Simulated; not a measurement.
Values are calculated unless marked as measured or tabulated.
Ionisation of Lr2+, [Rn] 5f14 7s1, to Lr3+, [Rn] 5f14, under several functionals. Scalar-relativistic Kohn-Sham, spin-unpolarised, spherical densities, finite nucleus; a radial shooting solver on a logarithmic mesh with Libxc functionals.

functional                                      E(Lr2+) (hartree)  Exc (hartree)  IE (eV)  -e(HOMO) (eV)  <r> HOMO (bohr)  IE error (eV)
LDA (Slater exchange, Perdew-Wang correlation)        -37473.4734      -563.9652   22.130         18.604            2.963         +0.330
exchange-only PBE                                     -37484.7094      -574.9147   21.389         17.665            3.034         -0.411
PBEsol                                                -37482.7556      -573.1376   21.729         18.206            2.978         -0.071
OLYP                                                  -37502.7863      -593.4867   21.725         17.820            3.030         -0.075
PBE                                                   -37491.2941      -581.5786   21.845         18.228            2.992         +0.045
XLYP                                                  -37494.3841      -584.5871   22.141         18.393            2.996         +0.341

NIST Atomic Spectra Database: 21.80 eV (theoretical). Closest: PBE. The Delta-SCF values span 0.75 eV, the total energies 29.31 hartree. The highest occupied level is 7s. Spin polarisation and multiplet splitting are left out, so open shells lie too high by an amount that depends on their filling.

Beside tabulated values, note that spin-unpolarised runs miss the spin-polarisation part of the exchange energy of open shells, and scalar-relativistic runs lack spin-orbit coupling.

Run times: 12 timed runs behind this needed 0.22 to 0.24 s of wall time each (median 0.23 s), on one thread (processor not recorded).
